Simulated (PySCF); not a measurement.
Metal–ligand bonds in Ti(F)3–Y. All species are isolated molecules in the gas phase. One relaxed conformer stands for each flexible species; it need not be the lowest. Multiplicities are imposed; where one is given, others were not computed. Strings in code marks are SMILES.

The HOMO–LUMO gap from two functionals at the same geometries (PBE-D3(BJ)/def2-SVP), both in PySCF: PBE-D3(BJ)/def2-TZVP and B3LYP-D3(BJ)/def2-TZVP. B3LYP has the VWN-RPA correlation part, as in Gaussian. 

```csv
species,PBE-D3(BJ)/def2-TZVP (eV)
Y = Cl ([Ti(F)3(Cl)]),4.42
Y = F ([Ti(F)4]),6.33
Y = Br ([Ti(F)3(Br)]),3.79
Y = OH ([Ti(F)3(OH)]),5.14
Y = NH2 ([Ti(F)3(NH2)]),3.51
Y = CH3 ([Ti(F)3(CH3)]),3.75
```

**Question.** What does B3LYP-D3(BJ)/def2-TZVP give for each?

**Answer.** 
- Y = Cl ([Ti(F)3(Cl)]): 6.20
- Y = F ([Ti(F)4]): 8.68
- Y = Br ([Ti(F)3(Br)]): 5.42
- Y = OH ([Ti(F)3(OH)]): 7.27
- Y = NH2 ([Ti(F)3(NH2)]): 5.44
- Y = CH3 ([Ti(F)3(CH3)]): 5.79
Over these rows, drawn at random from the members with no instability flagged (it was tested for open shells, ions and some series alone), PBE minus B3LYP-D3(BJ): mean -1.98 eV, from -2.35 eV to -1.63 eV.
